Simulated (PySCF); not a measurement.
Isomers of C5H10N2Si, one GFN2-xTB conformer each. Single-point energies are computed at PBE0/pcSseg-1 (PySCF, gas phase, no added dispersion term), electronic only.

```json
{"SMILES": "C=CC1=NN([SiH3])CC1", "GFN2-xTB relative energy (kcal/mol)": "37.3"}
{"SMILES": "CC#C[C@H]1CN[SiH2]N1", "GFN2-xTB relative energy (kcal/mol)": "37.6"}
{"SMILES": "CCc1cn([SiH3])cn1", "GFN2-xTB relative energy (kcal/mol)": "0.0"}
```

Conformers: `[CH2:1]=[CH:2][C:3]1=[N:4][N:5]([SiH3:6])[CH2:7][CH2:8]1` with C1–C2–C3–N4 180°; `[CH3:1][C:2]#[C:3][C@H:4]1[CH2:5][NH:6][SiH2:7][NH:8]1` with C3–C4–C5–N6 85°, C4–C5–N6–Si7 28°, C5–N6–Si7–N8 -9°, N6–Si7–N8–C4 -14°; `[CH3:1][CH2:2][c:3]1[cH:4][n:5]([SiH3:6])[cH:7][n:8]1` with C1–C2–C3–C4 94°.

Q: What does PBE0/pcSseg-1 give for the same structures?

A: 
```json
{"SMILES": "CCc1cn([SiH3])cn1", "PBE0/pcSseg-1 E (Eh)": "-595.02787", "PBE0/pcSseg-1 (kcal/mol)": "0.0", "GFN2-xTB (kcal/mol)": "0.0", "point group": "C1"}
{"SMILES": "CC#C[C@H]1CN[SiH2]N1", "PBE0/pcSseg-1 E (Eh)": "-594.97609", "PBE0/pcSseg-1 (kcal/mol)": "32.5", "GFN2-xTB (kcal/mol)": "37.6", "point group": "C1"}
{"SMILES": "C=CC1=NN([SiH3])CC1", "PBE0/pcSseg-1 E (Eh)": "-594.96686", "PBE0/pcSseg-1 (kcal/mol)": "38.3", "GFN2-xTB (kcal/mol)": "37.3", "point group": "near Cs"}
```

Both levels put the same isomer lowest; measured from each level's own lowest isomer, the values differ by up to 5.1 kcal/mol (CC#C[C@H]1CN[SiH2]N1: 37.6 against 32.5). As drawn, the lowest has an aromatic ring, which the highest lacks; the highest has a C=N bond, an N–N linkage and a C=C bond outside aromatic rings, which the lowest lacks.

Q: Which frontier levels, dipoles and rotational constants go with these structures?

A: 
```csv
SMILES,"HOMO (eV, PBE0/pcSseg-1)",LUMO (eV),dipole (D),"A, B, C (MHz)"
CCc1cn([SiH3])cn1,-6.48,0.10,3.26,"4934, 891.8, 812.2"
CC#C[C@H]1CN[SiH2]N1,-6.50,0.73,0.75,"3275, 992.3, 943.0"
C=CC1=NN([SiH3])CC1,-5.68,-0.69,2.05,"4983, 924.8, 794.8"
```

Timing: 3 timed runs behind this (PBE0/pcSseg-1 NMR shielding; inputs of 18 atoms) took 32 to 97 s of wall time each, on one thread of Arm Neoverse N1 or Arm Neoverse V2 (where recorded). Some hosts were shared with other jobs.
